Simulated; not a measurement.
All-electron atom: Po IV in [Xe] 4f14 5d10 6s1.5 6p1.5 (fractional occupations, a model configuration). Calculated with a radial shooting solver on a logarithmic mesh with Libxc functionals: Dirac Kohn-Sham, PBE, spin-unpolarised, spherical densities, point nucleus; open shells fill j = l - 1/2 first.

Unscreened Slater integrals over Kohn-Sham orbitals (eV). Large and small components are both included. Empty in this configuration: 6p3/2.

F0(6p1/2,6p1/2): 11.096
F0(6p1/2,6s1/2): 11.793
G1(6p1/2,6s1/2): 8.0004
F0(6p1/2,5d5/2): 13.344
G3(6p1/2,5d5/2): 1.8379
F0(6p1/2,5d3/2): 13.410
G1(6p1/2,5d3/2): 1.9938
F0(6p1/2,6p3/2): 10.541
G2(6p1/2,6p3/2): 5.6131
F0(6s1/2,6s1/2): 12.695
F0(6s1/2,5d5/2): 14.881
G2(6s1/2,5d5/2): 3.1462
F0(6s1/2,5d3/2): 14.975
G2(6s1/2,5d3/2): 2.8733
F0(6s1/2,6p3/2): 11.098
G1(6s1/2,6p3/2): 6.7063
F0(5d5/2,5d5/2): 20.805
F2(5d5/2,5d5/2): 10.954
F4(5d5/2,5d5/2): 7.3584
F0(5d5/2,5d3/2): 21.131
F2(5d5/2,5d3/2): 11.116
G2(5d5/2,5d3/2): 11.095
G4(5d5/2,5d3/2): 7.4573
F0(5d5/2,6p3/2): 12.291
F2(5d5/2,6p3/2): 4.0369
G1(5d5/2,6p3/2): 1.4268
G3(5d5/2,6p3/2): 1.2798
F0(5d3/2,5d3/2): 21.477
F2(5d3/2,5d3/2): 11.308
F0(5d3/2,6p3/2): 12.344
F2(5d3/2,6p3/2): 3.9172
G1(5d3/2,6p3/2): 1.2751
G3(5d3/2,6p3/2): 1.1762
F0(6p3/2,6p3/2): 10.087
F2(6p3/2,6p3/2): 5.5552

The calculation behind this took 0.2 s on one thread (processor not recorded).
